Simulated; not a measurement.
Reactions of CH$_{7}$FOSi$_{2}$ (`FC[SiH2]O[SiH3]`).

Calculated with an electronic-structure code (gas phase, PBE0-D4/def2-TZVP geometries, no zero-point term in ΔE). CBS: MP2 limit from def2 TZ/QZ plus the TZ coupled-cluster correction, frozen cores. This one scheme is used for every species. DFT in def2-TZVPP. Open shells (•) are unrestricted, without spin–orbit coupling. For Br outer-core shells are correlated without core-valence functions, which leaves a few kJ/mol of doubt a bond. Scalar relativity is left out up to krypton. One conformer a species, not always the lowest. Close contacts that the SMILES don't draw, and that count in the energies: Al···F 2.01 Å in `FC[SiH2][NH][AlH2]`.

```
                                                            reaction  HF/CBS(def2) (eV)  PBE-D4 (eV)  ωB97M-V (eV)  ωB97X-V (eV)
                     `FC[SiH2]O[SiH3]` + H₂ → `[SiH3]O[SiH3]` + `CF`              -0.64        -0.28         -0.32         -0.35
                          `FC[SiH2]O[SiH3]` → `FCO[SiH3]` + `[SiH2]`               3.75         3.76          3.80          3.91
               `FC[SiH2]O[SiH3]` + `BCS` → `BCSCF` + `[SiH3]O[SiH3]`               0.11         0.10          0.14          0.12
                  `FC[SiH2]O[SiH3]` + HBr → `FC[SiH2]Br` + `O[SiH3]`               0.28         0.06          0.16          0.17
                              `FC[SiH2]O[SiH3]` → `C[SiH](F)[SiH2]O`              -1.01        -1.43         -1.24         -1.24
                    `FC[SiH2]O[SiH3]` → `[CH2]F`• + `[SiH2]O[SiH3]`•               2.75         3.65          3.92          3.88
            `FC[SiH2]O[SiH3]` → `[CH2]` (triplet) + `F[SiH2]O[SiH3]`               0.60         2.46          2.29          2.41
`FC[SiH2]O[SiH3]` + `[NH2][AlH2]` → `FC[SiH2][NH][AlH2]` + `O[SiH3]`               0.52         0.33          0.31          0.33
                           `FC[SiH2]O[SiH3]` → `CF` + `[SiH]O[SiH3]`               1.74         1.80          1.79          1.96
                   `FC[SiH2]O[SiH3]` + H₂S → `[SiH3]O[SiH2]S` + `CF`              -0.88        -0.87         -0.84         -0.84
```

Question: Give the CCSD(T)/CBS values in the same order. (Estimate.)

Answer: the program gave: -0.35, 3.89, 0.12, 0.15, -1.33, 3.90, 2.17, 0.31, 1.84, -0.88 eV.

Largest T1 diagnostic: 0.015, for `[CH2]F`•.

Wall-clock times of runs on species here (2 to 12 atoms): PBE0-D4/def2-TZVPP single point (21 runs), 0.05 to 9.1 s each; PBE-D4/def2-TZVPP single point (21 runs), 0.1 to 7 s each; wB97X-V/def2-TZVPP single point (21 runs), 0.15 to 21 s each; wB97M-V/def2-TZVPP single point (21 runs), 0.15 to 28 s each; CCSD(T)/def2-TZVPP single point (21 runs), 0.1 s to 7.3 min each; PBE0-D4/def2-TZVP vibrational analysis (18 runs), 0.15 s to 11 min each. They ran on 2 to 4 threads of various AMD EPYC, Arm Neoverse and Intel Xeon processors (where recorded). Some hosts were shared, and the program was a development build.
